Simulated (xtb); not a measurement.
xtb input:

```bash
xtb mol.xyz --gfn 1 --sp --chrg -1 --uhf 0
```
mol.xyz:
```
4

F     -1.95477787     0.89537112    -0.04305577
C     -1.45726719    -0.39229940     0.25125928
Br     0.79584681    -0.13801279    -0.01053057
H     -1.51803441    -0.87409582    -0.75148368
```

Q: Which total energy does the run end on?

A: -11.79490 Eh (GFN1-xTB).

It need not be the lowest isomer of its formula. Whether it binds its extra electron was not tested at this geometry.
